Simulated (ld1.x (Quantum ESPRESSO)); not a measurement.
# magnesium (Mg): excitation energies, all-electron against PAW

ld1.x (Quantum ESPRESSO) 7.5 input, shortened:

```
&input
   title='Mg', zed=12., rel=1, dft='PBE', iswitch=3,
   config='[Ne] 3s2 3p0 3d-2'
 /
 &inputp
   pseudotype=3, lpaw=.true., tm=.true., lloc=-1, rcloc=0.95,
   nlcc=.false.,
   which_augfun='PSQ', rmatch_augfun_nc=.true.
 /
6
2S  1  0   2.00   0.00  0.95  1.10  0.0
3S  2  0   2.00   0.00  0.95  1.10  0.0
2P  2  1   6.00   0.00  1.15  1.50  0.0
3P  3  1   0.00   0.00  1.15  1.50  0.0
3D  3  2  -2.00   0.30  1.00  1.20  0.0
3D  3  2  -2.00   2.05  1.00  1.20  0.0
 &test
   configts(1)='2s2 2p6 3s2 3p0'
 /
```

Energies are relative to the spin-unpolarised reference configuration 2s2 2p6 3s2 3p0; without spin polarisation the order of configurations can differ from experiment. Not all tests gave a result: 2 of 7 tests not solved or not reliable. Left out of the table: 2s2 2p5 3s2 3p0 (solver errors, printed error -1007 eV); 2s1 2p6 3s2 3p0 (solver errors, printed error -1078 eV).

Its overlap operator is not positive definite in a basis up to 400 Ry (lowest eigenvalue s -0.01), so the file is unfit for use: the generalised eigenproblem breaks down once the basis is large enough, and its test numbers describe a broken file.

```csv
valence configuration,charge,ΔE all-electron (eV),error AE − PS (meV)
2s2 2p6 3s1 3p0,+1,7.960,-0.1
2s2 2p6 3s0 3p0,+2,22.986,-0.1
2s2 2p6 3s1.5 3p0,+0.5,3.144,0.0
2s2 2p6 3s0 3p2,0,7.183,+2.6
2s2 2p6 3s1 3p1,0,3.491,+0.3
```

Levels in the configuration 2s2 2p6 3s1 3p1:

| level | all-electron (eV) | pseudo (eV) |
| --- | --- | --- |
| 2s | -81.920 | -81.914 |
| 2p | -48.676 | -48.671 |
| 3s | -5.671 | -5.670 |
| 3p | -2.071 | -2.071 |

The ghost test of this file was not conclusive.

The calculation behind this took 1.7 s (wall time) on one thread (processor not recorded).
